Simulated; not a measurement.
Reactions of C₂H₉GaSi, SMILES `[CH3][Ga]([CH3])[SiH3]`.

Isolated molecules relaxed with PBE0-D4/def2-TZVP; ΔE leaves out vibrations. CCSD(T)/CBS is the MP2 limit (def2-TZVPP, def2-QZVPP) plus CCSD(T) − MP2 in def2-TZVPP, frozen cores. This one scheme is used for every species. Functionals use def2-TZVPP. For As, Ga, Ge outer-core shells are correlated without core-valence functions, which leaves a few kJ/mol of doubt a bond. Scalar relativity is left out up to krypton. One conformer a species, not always the lowest.

| reaction | CCSD(T)/CBS(def2) (eV) |
| --- | --- |
| `[CH3][Ga]([CH3])[SiH3]` + `C[C](=N)[GeH3]` → `C/[C]([GeH3])=[N]\[Ga]([CH3])[CH3]` + SiH₄ | -0.23 |
| `[CH3][Ga]([CH3])[SiH3]` + `CNC(N)=O` → `[CH3][Ga]([CH3])[NH2]` + `CNC(=O)[SiH3]` | ? |
| `[CH3][Ga]([CH3])[SiH3]` + `O[AsH2]` → `[SiH3]O[AsH2]` + `[CH3][GaH][CH3]` | -0.75 |
| `[CH3][Ga]([CH3])[SiH3]` + `FC1=C(F)N1` → `[CH3][Ga]([CH3])[F]` + `FC1=C([SiH3])N1` | -2.75 |
| `[CH3][Ga]([CH3])[SiH3]` + `[OH][GeH]([F])[SH]` → `C[O][GeH]([F])[SH]` + `[CH3][GaH][SiH3]` | 0.97 |
| `[CH3][Ga]([CH3])[SiH3]` + `BCl` → `[CH3][Ga]([CH3])[BH]Cl` + SiH₄ | 0.31 |
| `[CH3][Ga]([CH3])[SiH3]` + `O[SiH3]` → `[CH3][Ga]([CH3])[O][SiH3]` + SiH₄ | -0.86 |
| `[CH3][Ga]([CH3])[SiH3]` + `B[SiH](O)[SiH3]` → `B[SiH]([SiH3])O[SiH3]` + `[CH3][GaH][CH3]` | -0.88 |
| `[CH3][Ga]([CH3])[SiH3]` + H₂ → `[CH3][GaH][SiH3]` + CH₄ | ? |
| `[CH3][Ga]([CH3])[SiH3]` + `C=COCO` → `C=COCOC` + `[CH3][GaH][SiH3]` | ? |

(1) Fill in the missing values. (An estimate is asked.)

Largest T1 diagnostic: 0.016, for `CNC(=O)[SiH3]`.

Results:

(1) The calculation gave: `[CH3][Ga]([CH3])[SiH3]` + `CNC(N)=O` → `[CH3][Ga]([CH3])[NH2]` + `CNC(=O)[SiH3]`: -0.27 eV; `[CH3][Ga]([CH3])[SiH3]` + H₂ → `[CH3][GaH][SiH3]` + CH₄: -0.31 eV; `[CH3][Ga]([CH3])[SiH3]` + `C=COCO` → `C=COCOC` + `[CH3][GaH][SiH3]`: +0.79 eV.

Wall-clock times of runs on species here (2 to 19 atoms): PBE0-D4/def2-TZVPP single point (26 runs), 0.05 to 7 s each on 2 to 4 threads, plus one NVIDIA H100 GPU for 3 of the runs; PBE0-D4/def2-TZVP vibrational analysis (19 runs), 0.15 s to 3.9 min each on 2 to 4 threads, plus one NVIDIA H100 GPU for one of the runs. They ran on various AMD EPYC, Arm Neoverse and Intel Xeon processors (where recorded). Some hosts and some GPUs were shared, and the program was a development build.
